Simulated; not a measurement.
Ru3(CO)12 D3h (Ru₃C₁₂O₁₂), relaxed as a singlet with RKS PBE-D4/def2-SVP, starting from the GFN2-xTB geometry. Force threshold 0.03 eV/Å.

In the def2 sets Ru takes a core potential; there is no spin–orbit coupling. Single mean-field runs in def2-SVP are fitted with def2-universal-jkfit. The relaxation made no stability test and no search for a lower SCF solution.

Start:

```xyz
27

Ru    0.895    0.836   -1.130
C     0.616    2.412   -0.129
O     0.521    3.431    0.381
C     2.767    1.146   -1.142
O     3.884    1.363   -1.206
C     0.280    1.699   -2.704
O    -0.027    2.232   -3.663
C     1.135   -0.777   -2.081
O     1.353   -1.681   -2.747
Ru   -1.648   -0.152   -0.190
C    -2.733    0.535   -1.587
O    -3.437    0.920   -2.397
C    -2.878   -1.050    0.942
O    -3.664   -1.573    1.581
C    -1.872    1.445    0.792
O    -2.141    2.395    1.369
C    -1.353   -1.742   -1.164
O    -1.309   -2.712   -1.767
Ru    0.753   -0.684    1.320
C     2.598   -0.648    1.763
O     3.692   -0.662    2.082
C     0.998   -2.263    0.314
O     1.207   -3.271   -0.184
C    -0.035   -1.679    2.730
O    -0.449   -2.284    3.604
C     0.475    0.925    2.267
O     0.370    1.839    2.946
```

Q: Estimate the energy that the relaxation releases and the steps that it takes.

A: 41.7 kJ/mol, in 4 steps; 22 s on 2 threads of AMD EPYC 7R13 on a shared host and a share (18 GiB) of an NVIDIA H100 80GB HBM3. No frequencies were taken in this run, so the end may be a saddle point.

Q: Does the start keep its bonding and symmetry?

A: By distances, no bond broke or formed. The bond that changes most is Ru1–C8, from 1.89 to 1.94 Å (atoms count from 1). Point group D3h at the start, D3h at the end, both within 0.05 Å.

Q: Predict the relaxed structure.

A: 
Cartesian coordinates in Å:
```
Ru 0.894 0.835 -1.128
C 0.604 2.453 -0.095
O 0.516 3.491 0.410
C 2.769 1.149 -1.143
O 3.909 1.354 -1.174
C 0.282 1.701 -2.705
O -0.068 2.236 -3.672
C 1.138 -0.826 -2.103
O 1.368 -1.730 -2.788
Ru -1.646 -0.151 -0.190
C -2.736 0.530 -1.590
O -3.421 0.935 -2.433
C -2.881 -1.048 0.944
O -3.653 -1.588 1.618
C -1.871 1.491 0.820
O -2.161 2.450 1.400
C -1.336 -1.786 -1.190
O -1.309 -2.770 -1.800
Ru 0.752 -0.683 1.318
C 2.600 -0.654 1.762
O 3.721 -0.649 2.055
C 1.000 -2.305 0.279
O 1.219 -3.330 -0.210
C -0.034 -1.679 2.733
O -0.490 -2.289 3.606
C 0.466 0.974 2.288
O 0.367 1.890 2.988
```
Bond lengths (bridged metal pairs left out): 12 × C–Ru 1.90 to 1.94 Å; 12 × C–O 1.16 Å; 3 × Ru–Ru 2.88 Å.
